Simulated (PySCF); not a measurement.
**MC for M along the halogens**

CCSD(T) with triple-zeta basis sets in PySCF, for the lowest determinant that a PBE0 search found; no spin–orbit coupling. De refers to high-spin ground-configuration atoms.

```tsv
M	basis	reference, frozen orbitals	state (unpaired electrons)	Re (Å)	ωe (cm⁻¹)	De (eV)
F	def2-TZVPP	UHF, 2	doublet (π ↑)	1.278	1312	5.53
Cl	def2-TZVPP	UHF, 6	doublet (π ↑)	1.656	873	4.00
Br	def2-TZVPP	UHF, 10	doublet (π ↑)	1.824	734	3.41
I	def2-TZVPP	UHF, 5	doublet (π ↑)	2.027	642	2.83
At	x2c-TZVPPall	UHF, 35	doublet (π ↑)	2.133	598	2.57
```

The shortest bond is that of CF (1.278 Å), the longest that of AtC (2.133 Å). CF is bound most strongly (5.53 eV) and AtC least (2.57 eV).

The rows differ in basis set, which adds steps of its own.

Down a group the atoms grow and get heavier, so bonds lengthen and wavenumbers fall; this series shows no clear exception.

Correlated steps freeze the inner cores (2 to 35 orbitals); shallow outer-core shells are correlated. Spin–orbit coupling is left out, which matters for elements this heavy, above all for dissociation energies. States were picked by a PBE0 search and need not be the measured ground states.
